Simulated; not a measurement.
Basis-set extrapolation for C₃H₈AlBO, SMILES `[CH3][AlH][C]1(O)BC1` (PBE0-D4/def2-TZVP geometry, frozen core). Multiplicity 1, RHF reference.

```csv
,def2-TZVPP,def2-QZVPP
HF,-459.731224,-459.748584
MP2 correlation,-0.931567,-0.995378
CCSD(T) correlation,-1.020512,not run
```

Energies in hartree. Use E(X) = E(∞) + A·exp(−7.88·√X) for Hartree–Fock and E(X) = E(∞) + B·X^(−2.97) for correlation, with X = 3 and 4, and add CCSD(T) minus MP2 of the smaller set to the MP2 limit.

Q: What is the CCSD(T) energy at the basis-set limit?

A: HF limit: -459.748584 + (-0.017360) × 0.13774 = -459.75098. MP2 limit: -0.995378 + (-0.063811) × 0.74074 = -1.04265. Higher-order term: -1.020512 − (-0.931567) = -0.08895. Total: -460.88258 hartree, 82.1 kcal/mol below CCSD(T)/def2-TZVPP.

Wall-clock times of runs on this molecule (14 atoms): PBE0-D4/def2-TZVPP single point, 3 s; CCSD(T)/def2-TZVPP single point, 9.4 min. They ran on 4 threads of Intel Xeon Platinum 8488C. The hosts were shared, and the program was a development build.
